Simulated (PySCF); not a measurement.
Isomers of C3H3NSe, one conformer each; single-point electronic energies without zero-point terms and without any empirical dispersion term.

All values: PBE0/pcSseg-1 (PySCF, non-relativistic), each on one gas-phase PBE0-D3(BJ)/def2-SVP geometry that isn't relaxed in the solvent. The solvent is an IEF-PCM continuum (Bondi radii, 1.10 Å for H, scaled by 1.2). Only the electrostatic response of the medium enters. Spin–orbit coupling is left out although an atom past zinc is present.

```csv
isomer,"relative energy, gas (kJ/mol)",dipole (D)
`[se]1cncc1`,0.0,1.65
`c1cn[se]c1`,17.9,2.39
```

Problem. How do the relative energies look in dichloromethane (ε = 8.93)?

Solution. 
| isomer | relative energy, solvent (kJ/mol) | E(solvent) − E(gas) (kJ/mol) | dipole in solvent (D) |
| --- | --- | --- | --- |
| `[se]1cncc1` | 0.0 | -17.0 | 2.23 |
| `c1cn[se]c1` | 17.9 | -17.0 | 3.17 |

The order is unchanged. The gains span 0.0 kJ/mol, the gas-phase energies 17.9 kJ/mol.

Timing: 4 timed runs behind this (PBE0/pcSseg-1 NMR shielding; inputs of 8 atoms) took 5 to 26 s of wall time each, on one thread of AMD EPYC 9R45 or Arm Neoverse N1 (where recorded). Some hosts were shared with other jobs.
